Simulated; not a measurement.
The gradient vanishes at this geometry of trisilylamine (point group C3v).

```xyz
13

Si     0.2945     1.6510     0.4615
N      0.0152     0.0191    -0.0769
Si    -1.6043    -0.5065    -0.4406
Si     1.3129    -1.1408    -0.0363
H     -0.6688     2.5547    -0.2176
H      0.1124     1.7990     1.9320
H      1.6890     2.0368     0.1261
H     -2.3644     0.6348    -1.0112
H     -1.5410    -1.6242    -1.4165
H     -2.3268    -0.9869     0.7696
H      1.4347    -1.8053     1.2908
H      1.0548    -2.1885    -1.0568
H      2.5921    -0.4434    -0.3244
```
Charge 0, spin multiplicity 1.

Q: A frequency calculation with PBE0/def2-TZVP, unrestricted follows. What does it show?

A: First-order saddle, 109i cm⁻¹. Harmonic wavenumbers (cm⁻¹): 109i, 21, 22, 173, 206, 207 (the lowest ones). The lowest imaginary mode moves all nine H atoms about equally (a concerted torsion of the three SiH3 groups). Stepping along it and relaxing lowers the energy by 0.96 kcal/mol: the bonds are kept (that point against this one: another conformation, H–Si–N–Si torsions 0/60° against 34°), and the point group is then C3h (minimum). At this point <S²> = 0.00.
